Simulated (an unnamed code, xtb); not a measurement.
One start relaxed at several levels (xtb for GFN2-xTB, else the unnamed code in def2-TZVP; the unnamed code runs restricted): H12Si5, drawn as [SiH3][SiH2][SiH]([SiH3])[SiH3].

```xyz
17

Si     1.2219    -1.4300     2.2340
Si     0.9642     1.9213    -0.3457
Si    -1.7684     0.3460    -2.1577
Si     0.0352    -0.0299    -0.9002
Si    -0.5784    -1.1019     0.9564
H      1.8074    -0.1288     2.5888
H      0.8317    -2.1471     3.4568
H      2.2086    -2.2237     1.4867
H     -0.0084     2.7191     0.4151
H      1.3485     2.6428    -1.5675
H      2.1540     1.6748     0.4819
H     -2.3891    -0.9381    -2.5147
H     -2.7256     1.1619    -1.3964
H     -1.3703     1.0626    -3.3783
H      1.0035    -0.8466    -1.6464
H     -1.5585    -0.2856     1.6874
H     -1.1764    -2.3966     0.5998
```
Charge 0, spin multiplicity 1.

Bonds are judged by distance (1.2 times the sum of covalent radii, 1.32 for bridging hydrogen, 1.5 where pieces are held stiffly; atoms across a flat four-ring of two O, N, S or halogen bridges, and doubly bridged s-block atoms, are not joined).

| level | first stationary point | lowering from it (kcal/mol) | final structure | point group | Si–Si bonds (Å) | Si–H bonds (Å) | lowest mode (cm⁻¹) | rough cost (core-s, shared machine) |
|---|---|---|---|---|---|---|---|---|
| GFN2-xTB | very flat minimum (lowest mode 13 cm⁻¹; its symmetry is not resolved) | 0.0 | same bonds | C1 | 2.313 to 2.340 | 1.464 to 1.485 | 13 | - |
| PBE | minimum | 0.0 | same bonds | C1 | 2.350 to 2.353 | 1.497 to 1.503 | 23 | 900 |
| B3LYP (VWN5) | minimum | 0.0 | same bonds | C1 | [?] | [?] | 23 | 2000 |

Task: Estimate the withheld B3LYP (VWN5) entries.

Result: 
- B3LYP (VWN5), Si–Si bonds (Å): 2.353 to 2.358
- B3LYP (VWN5), Si–H bonds (Å): 1.484 to 1.491

PBE: Another start of this set ends 1.92 kcal/mol lower at this level ([SiH3][Si]([SiH3])([SiH3])[SiH3]; Td).
B3LYP (VWN5): Another start of this set ends 1.54 kcal/mol lower at this level ([SiH3][Si]([SiH3])([SiH3])[SiH3]; Td).
